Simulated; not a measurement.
Vertical singlet–triplet gap (eV) of eight silicon and germanium compounds: PBE beside CAM-B3LYP, computed with an electronic-structure code for isolated molecules in the bases named; differences from unrounded values. The eight are the first of their class met in an unordered collection, after screening for sound electronic states; none was chosen by its value. Functionals give these values as differences of separate SCF runs (ΔSCF), EOM-CCSD as a root; each molecule has one DFT geometry for both levels.

| molecule | basis | CAM-B3LYP | PBE | difference |
|---|---|---|---|---|
| C4H7FSi, SMILES C[SiH2]C(F)=C=C | def2-SVPD | 4.31 | 4.23 | -0.08 |
| C3H9FSi2, SMILES [SiH3]C/C(=C\F)[SiH3] | def2-SVPD | 4.08 | 4.07 | -0.01 |
| C₂H₉FSi₂, SMILES [Si@@H](C[SiH3])(F)C | def2-SVPD | 7.92 | 6.98 | -0.94 |
| C2H8FNSi, SMILES C[C@@H](N)[SiH2]F | def2-TZVPD | 5.99 | 5.42 | -0.57 |
| C3H10ClNSi, SMILES CN[C@@H](C)[SiH2]Cl | def2-SVPD | 5.80 | 5.07 | -0.73 |
| CH8FNOSi2, SMILES O[Si@@H]([Si@H](N)F)C | def2-SVPD | 5.54 | 4.82 | -0.72 |
| CH₉FOSi₃, SMILES C[SiH2]O[Si@H](F)[SiH3] | def2-SVPD | 6.07 | 5.41 | -0.66 |
| GeH6O2Si, SMILES [OH][GeH2][O][SiH3] | def2-SVPD | 7.11 | 6.08 | -1.03 |

PBE lies below CAM-B3LYP in 8 and above it in 0 of the eight; the mean signed difference is -0.59 and the largest -1.03 eV.
